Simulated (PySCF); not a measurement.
H$_{2}$AlClO$_{2}$ (SMILES [OH][Al]([OH])[Cl]), singlet, at a GFN2-xTB geometry (such geometries of metal compounds can be far from the true shape).

Here is a job for PySCF.
```python
from pyscf import gto, scf, dft, solvent

mol = gto.M(
    atom='''
Al    0.325658    0.225246    0.010608
Cl   -1.323602   -0.954862   -0.018578
O     0.251450    1.605927   -0.884170
H     0.649607    2.404889   -1.197465
O     1.680078   -0.153325    0.874406
H     2.165852   -0.721255    1.453511
''',
    basis='cc-pvdz',
    charge=0,
    spin=0,
    verbose=4,
)

mf = dft.RKS(mol)
mf.xc = 'm062x'
mf = mf.PCM()
mf.with_solvent.method = 'IEF-PCM'
mf.with_solvent.eps = 7.4257
mf.with_solvent.vdw_scale = 1.0
mf.kernel()
```

Q: Give the total energy at the level M062X/cc-pVDZ, IEF-PCM(tetrahydrofuran) (PySCF).

A: -854.384282 Ha

Q: What Mulliken (on the basis functions themselves) charges in atom order does M062X/cc-pVDZ, IEF-PCM(tetrahydrofuran) give?

A: Al1 0.81, Cl2 -0.24, O3 -0.48, H4 0.20, O5 -0.49, H6 0.20

Q: What is the computed nuclear repulsion energy (M062X/cc-pVDZ, IEF-PCM(tetrahydrofuran))?

A: 202.9394 Eh
